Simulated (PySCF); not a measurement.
How exact exchange moves a shielding

Molecule: `[F][Ge]([SiH2]F)([F])[F]`, F4GeH2Si.

Cartesian coordinates in Å; atom numbers follow the order of the lines, from 1:
```xyz
8

F    -1.812   -1.433    0.186
Si   -1.263    0.071   -0.055
Ge    1.117   -0.043    0.037
F     1.768   -0.617    1.524
F     1.831   -1.030   -1.181
F     1.809    1.522   -0.187
H    -1.739    0.965    1.030
H    -1.656    0.545   -1.406
```

GIAO shieldings (ppm, equivalent atoms averaged) in PySCF 2.14.0 with density-fitted response routines on the PBE0-D3(BJ)/def2-SVP geometry, basis pcSseg-2, gas phase, non-relativistic:

| functional | exact exchange (%) | σ(F4/F5/F6) | σ(F1) | σ(Si2) | σ(Ge3) |
| --- | --- | --- | --- | --- | --- |
| BLYP | 0 | 284.9 | 395.7 | 326.9 | 1322.3 |
| BP86 | 0 | 284.6 | 399.3 | 334.5 | 1325.3 |
| PBE | 0 | 285.3 | 400.4 | 335.4 | 1335.7 |
| B3LYP | 20 | 308.3 | 404.6 | 342.2 | 1381.0 |
| PBE0 | 25 | 314.7 | 410.6 | 354.9 | 1409.6 |
| mPW1PW91 | 25 | 314.9 | 409.6 | 354.1 | 1404.8 |
| HF | 100 | 375.0 | 426.3 | 409.3 | 1616.4 |

**Question.** Fit each shielding as a line in the percentage of exact exchange.

**Answer.** σ(F4/F5/F6) = 287.8 + 0.90 x (rms 3.4 ppm); σ(F1) = 399.9 + 0.28 x (rms 2.5 ppm); σ(Si2) = 332.2 + 0.77 x (rms 3.6 ppm); σ(Ge3) = 1329.1 + 2.89 x (rms 5.6 ppm). The functionals also differ in their semilocal parts, which the line can't hold; Hartree–Fock has no correlation at all.

**Question.** What does the line predict for BHandHLYP (50 %), and what does the run give?

**Answer.** σ(F4/F5/F6): 332.8 predicted, 337.0 computed; σ(F1): 413.9 predicted, 414.3 computed; σ(Si2): 370.7 predicted, 365.8 computed; σ(Ge3): 1473.6 predicted, 1471.7 computed ppm.

Time and hardware: 8 timed runs behind this (inputs of 8 atoms) took 23 to 43 s of wall time each (median 34 s), on one thread of Arm Neoverse V1. For example: HF/pcSseg-2 NMR shielding, 23 s; PBE0/pcSseg-2 NMR shielding, 33 s; BHandHLYP/pcSseg-2 NMR shielding, 34 s; B3LYP/pcSseg-2 NMR shielding, 34 s; PBE/pcSseg-2 NMR shielding, 42 s; BP86/pcSseg-2 NMR shielding, 43 s. Each time covers all that its run computed. The hosts were shared, so the times are rough.
